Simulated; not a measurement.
Ti18+, 4 electrons, occupied as [He] 2s2 (the NIST ground configuration).

Method: non-relativistic Kohn-Sham, BP86, spin-unpolarised, spherical densities, point nucleus; computed with a radial shooting solver on a logarithmic mesh with Libxc functionals.

Energy parts (hartree):
| part | energy |
|---|---|
| total | -571.45427 |
| kinetic | 571.37463 |
| electron-nucleus | -1175.56693 |
| Hartree | 50.36830 |
| exchange-correlation | -17.63027 |

Orbitals (lengths in bohr, moments of r in powers of bohr; r(max) is where P^2 peaks; r(90%) holds 90 % of the orbital's charge):
| orbital | occ. | eigenvalue (hartree) | <r^2> | r(90%) | r(max) |
|---|---|---|---|---|---|
| 1s | 2 | -215.0791 | 0.006492 | 0.124 | 0.04602 |
| 2s | 2 | -47.83748 | 0.1000 | 0.447 | 0.2525 |

The highest occupied level is 2s at -1301.7 eV. The density falls to 0.001 e/bohr^3 at r = 0.86 bohr. Summed over all electrons, <r^2> = 0.2131 bohr^2, which gives a Langevin (diamagnetic) susceptibility term of -0.169 x 10^-6 cm^3/mol. Virial ratio -V/T = 2.00014. For comparison, the ionisation energy in NIST's Atomic Spectra Database is 1346.3 eV (semi-empirical). In exact Kohn-Sham theory the highest level is minus the ionisation energy, but local and semilocal functionals leave it too shallow, through self-interaction and a potential that decays too fast; potentials with the right tail come closer.

The run behind this took 0.03 s on one thread (processor not recorded).
